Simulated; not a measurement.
Consider the hydrogenolysis of a C–O bond: `C[O][SnH]([CH3])[O]CC(F)(F)F` + H₂ → `CC(F)(F)F` + `C[O][SnH]([CH3])[OH]`.

Isolated molecules relaxed with PBE0-D4/def2-TZVP; ΔE leaves out vibrations. CCSD(T)/CBS is the MP2 limit (def2-TZVPP, def2-QZVPP) plus CCSD(T) − MP2 in def2-TZVPP, frozen cores. This one scheme is used for every species. DFT in def2-TZVPP. B3LYP here is the variant with VWN-RPA as its local correlation; programs differ in this. Elements past krypton have def2 core potentials. For Sn outer-core shells are correlated without core-valence functions, which leaves a few kJ/mol of doubt a bond. Each species was taken in one conformer, which may not be the lowest.

CCSD(T)/CBS gives -106.2 kJ/mol.

Another level gave -107.6 kJ/mol. Which?
A. MP2/def2-TZVPP
B. B3LYP-D4/def2-TZVPP
C. PBE0/def2-TZVPP
D. HF/def2-TZVPP

A. MP2/def2-TZVPP -107.6, PBE0 -118.5, B3LYP-D4 -102.2, HF/def2-TZVPP -125.6 kJ/mol.

Largest T1 diagnostic among the species: 0.013.

In def2-TZVPP, CCSD(T) changes the Hartree–Fock value by +21.2 kJ/mol (the triples alone add +5.3 kJ/mol) and MP2 changes it by +18.0 kJ/mol. From PBE to PBE0 (25 % exact exchange), in def2-TZVPP and without D4, ΔE moves by −3.6 kJ/mol.

CCSD(T)/CBS has its own doubt, a few kJ/mol and more with outer-core shells, so smaller differences from it don't rank the levels.

Wall-clock times of runs on species here (2 to 19 atoms): CCSD(T)/def2-QZVPP single point, 0.15 s on 2 threads; PBE0-D4/def2-TZVP relaxation (4 runs), 0.15 s to 2.2 min each on 2 to 6 threads, plus one NVIDIA H100 GPU for 2 of the runs. The processor was AMD EPYC 7R13 (where recorded). Some hosts and some GPUs were shared with other jobs. The program was a development build.
